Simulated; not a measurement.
Isoelectronic series with 19 electrons, each ion in its NIST ground configuration. All-electron calculation, Dirac Kohn-Sham, PBE, spin-unpolarised, spherical densities, point nucleus; open shells are shared between the two j in proportion to 2j + 1. Program: a radial shooting solver on a logarithmic mesh with Libxc functionals. Total energies (hartree) and orbital eigenvalues (eV):

ion    configuration  E (hartree)      3p3/2      3p1/2
K           [Ar] 4s1   -602.08996   -18.7229   -18.9895
Cr5+        [Ar] 3d1  -1044.27973  -124.7796  -125.9610
Cu10+       [Ar] 3d1  -1616.38316  -315.7283  -319.1928
Se15+       [Ar] 3d1  -2319.95352  -584.2104  -592.2221
Ru25+       [Ar] 3d1  -4132.53803  -1352.452  -1381.379
In30+       [Ar] 3d1  -5248.79946  -1852.799  -1901.430
Xe35+       [Ar] 3d1  -6511.15086  -2431.371  -2508.752
Pr40+       [Ar] 3d1   -7925.3105  -3088.906  -3206.848
Gd45+       [Ar] 3d1   -9498.1061  -3826.265  -3999.957
Tm50+       [Ar] 3d1  -11237.7087  -4644.430  -4893.192
W55+        [Ar] 3d1  -13153.9459  -5544.502  -5892.726
Au60+       [Ar] 3d1  -15258.7320  -6527.702  -7006.055
Po65+       [Ar] 3d1  -17566.6666  -7595.364  -8242.362
Ac70+       [Ar] 3d1  -20095.8938  -8748.941  -9613.029
Pu75+       [Ar] 3d1  -22869.3719  -9989.991  -11132.40
Es80+       [Ar] 3d1  -25916.8251  -11320.17  -12818.90
Rf85+       [Ar] 3d1  -29277.8851  -12741.20  -14696.93

Time and hardware: 17 timed runs behind this took 0.06 to 0.07 s of wall time each (median 0.07 s), on one thread (processor not recorded).
